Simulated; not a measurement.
Results of a calculation; reference values are marked as such.
Species: Lr C. Configuration: [He] 2s2.

Code: a radial shooting solver on a logarithmic mesh with Libxc functionals. Model: non-relativistic Kohn-Sham, PBE, spin-polarised, spherical densities, point nucleus; relativity is left out, which matters for an element this heavy.

Energy parts (eV):
total: -356458.69
kinetic: 356455.62
electron-nucleus: -717290.65
Hartree: 6639.11
exchange-correlation: -2262.78

Orbitals (lengths in bohr, moments of r in powers of bohr; <r^-3> diverges for s and p1/2; r(max) is where P^2 peaks):
| orbital | occ. | eigenvalue (eV) | <r^-3> | <r^2> | <1/r> | r(max) |
|---|---|---|---|---|---|---|
| 1s | 2 | -140811.1 | - | 0.0002856 | 102.6 | 0.009735 |
| 2s | 2 | -34410.41 | - | 0.004077 | 25.33 | 0.05146 |

The highest occupied level is 2s at -34410 eV. The electron density at the nucleus is 7.748e+05 e/bohr^3. For comparison, the ionisation energy in NIST's Atomic Spectra Database is 43200 eV (theoretical). In exact Kohn-Sham theory the highest level is minus the ionisation energy, but local and semilocal functionals leave it too shallow, through self-interaction and a potential that decays too fast; potentials with the right tail come closer. Virial ratio -V/T = 2.00001. The density falls to 0.001 e/bohr^3 at r = 0.23 bohr.

Timing: the run behind this needed 0.03 s (wall time) on one thread (processor not recorded).
